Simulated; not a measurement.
Ionisation ladder of magnesium, from Mg to Mg11+. Each ion is in the ground configuration listed by NIST, and IE = E(next ion) - E(this ion), with E = 0 for the bare nucleus. Calculated with a radial shooting solver on a logarithmic mesh with Libxc functionals: Dirac Kohn-Sham, relativistic LDA (MacDonald-Vosko exchange, VWN5 correlation), spin-unpolarised, spherical densities, finite nucleus; open shells fill j = l - 1/2 first; Fermi nuclear charge, rms radius 3.057 fm.

species  configuration  E (hartree)  IE, Delta-SCF (eV)  <r> HOMO (bohr)  IE, NIST (eV)       kind  error (eV)
Mg            [Ne] 3s2   -199.38287               8.064             3.13          7.646       exp.      +0.418
Mg+           [Ne] 3s1   -199.08651              15.037             2.78         15.035       exp.      +0.002
Mg2+              [Ne]   -198.53389              81.183            0.685         80.144       exp.      +1.039
Mg3+      [He] 2s2 2p5   -195.55049              112.19            0.642         109.27  semi-emp.        +2.9
Mg4+      [He] 2s2 2p4   -191.42762              146.21            0.607         141.33  semi-emp.        +4.9
Mg5+      [He] 2s2 2p3   -186.05459              183.05            0.576          186.8  semi-emp.        -3.7
Mg6+      [He] 2s2 2p2   -179.32763              222.99            0.547          225.0  semi-emp.        -2.0
Mg7+      [He] 2s2 2p1   -171.13278              264.86            0.524         265.92  semi-emp.        -1.1
Mg8+          [He] 2s2   -161.39922              327.49            0.573         327.99  semi-emp.        -0.5
Mg9+          [He] 2s1   -149.36414              364.01            0.560         367.49     theory        -3.5
Mg10+             [He]   -135.98720              1767.6            0.129         1761.8     theory        +5.8
Mg11+              1s1    -71.02867              1932.8            0.126         1962.7     theory       -29.9

Reference values: NIST Atomic Spectra Database (exp. = measured, semi-emp. = semi-empirical, theory = theoretical value adopted there). The ionisation energy per charge of the ion left behind rises most, in proportion, at Mg10+ ([He]), from 36.401 to 160.69 eV. Against the entries that are not theoretical the mean signed error is +1.1 % and the largest +5.5 %. Spin polarisation and multiplet splitting are left out, so open shells lie too high by an amount that depends on their filling.

Beside tabulated values, note that spin-unpolarised runs miss the spin-polarisation part of the exchange energy of open shells.

Run times: 12 timed runs behind this took 0.01 to 0.05 s of wall time each (median 0.03 s), on one thread (processor not recorded).
